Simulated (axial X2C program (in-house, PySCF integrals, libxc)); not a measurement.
# Photoelectron levels of TsO⁻ by EOM-IP-CCSD

Computed with an in-house all-electron X2C program for linear molecules (integrals from PySCF): two-component X2C with atomic mean-field Coulomb and Gaunt terms, Gaussian nuclei, basis Ts dyall-acv3z, O dyall-av3z with contracted cores.

R = 2.202 Å (near the PBE0 minimum at charge -1 of the determinant lowest at the starting distance; the state shown can have its own minimum elsewhere).

Hartree–Fock spinors of TsO⁻ (one of each Kramers pair; a window near the gap, which can cut inner shells):

| ω | occupied | ε (eV) | character |
| --- | --- | --- | --- |
| 1/2 | yes | -23.65 | 51% O s, 33% Ts s, 6% Ts p |
| 1/2 | yes | -11.92 | 85% Ts p, 10% O p |
| 3/2 | yes | -5.80 | 88% O p, 8% Ts p, 2% Ts f |
| 1/2 | yes | -5.31 | 87% O p, 5% Ts p, 4% Ts d |
| 1/2 | yes | -3.21 | 54% O p, 41% Ts p |
| 3/2 | yes | -1.51 | 83% Ts p, 8% O p, 5% Ts d |
| 1/2 | no | 3.57 | 66% Ts p, 31% Ts s |
| 1/2 | no | 3.96 | 98% Ts p |
| 3/2 | no | 4.17 | 99% Ts p |
| 1/2 | no | 4.76 | 64% Ts s, 30% Ts p, 3% Ts d |
| 1/2 | no | 6.26 | 43% Ts p, 42% O p, 6% Ts d |
| 1/2 | no | 7.17 | 45% O p, 42% Ts d, 8% Ts p |

Vertical detachment energies of TsO⁻ to the states of TsO:

```json
{"Ω of TsO": "3/2", "vertical detachment energy (eV)": "1.392", "above lowest (cm⁻¹)": "0", "ionised spinor": "50% Ts pπ, 40% O pπ, 7% Ts dπ", "one-hole weight": "0.93"}
{"Ω of TsO": "1/2", "vertical detachment energy (eV)": "2.397", "above lowest (cm⁻¹)": "8103", "ionised spinor": "85% O pπ, 6% O pσ", "one-hole weight": "0.88"}
{"Ω of TsO": "3/2", "vertical detachment energy (eV)": "3.383", "above lowest (cm⁻¹)": "16054", "ionised spinor": "54% O pπ, 44% Ts pπ", "one-hole weight": "0.90"}
{"Ω of TsO": "1/2", "vertical detachment energy (eV)": "3.535", "above lowest (cm⁻¹)": "17278", "ionised spinor": "47% O pσ, 21% Ts pσ, 20% Ts pπ", "one-hole weight": "0.90"}
```

Problem. How far does the lowest EOM-IP-CCSD energy lie from the Koopmans value −ε of the highest filled spinor?

Solution. 1.392 eV against 1.51 eV, a shift of -0.12 eV: relaxation of the final state lowers the energy and the loss of correlation raises it.

This point took 18 s on 1 thread of Intel(R) Xeon(R) Processor @ 2.30GHz, with other jobs on the host.

Reference electrons by ω block (each with its −ω partner): 1/2: 34, 3/2: 19, 5/2: 8, 7/2: 2. 14 electrons of TsO⁻ correlated (inner shells frozen), 94 natural virtual spinors (a truncated set); levels can be off by some tenths of an eV. Roots sought by Ω: (1/2: 4, 3/2: 3, 5/2: 1); the list ends where they run out and leaves out roots under 60 % one-particle weight. The solver can skip a root, and states that need a further excitation, which the method places far too high, are missing though they may lie low or lowest. T1 of the reference 0.024 (Lee–Taylor). Number of frozen shells: Ts 6 s, 5 p, 4 d, 2 f; O 1 s.
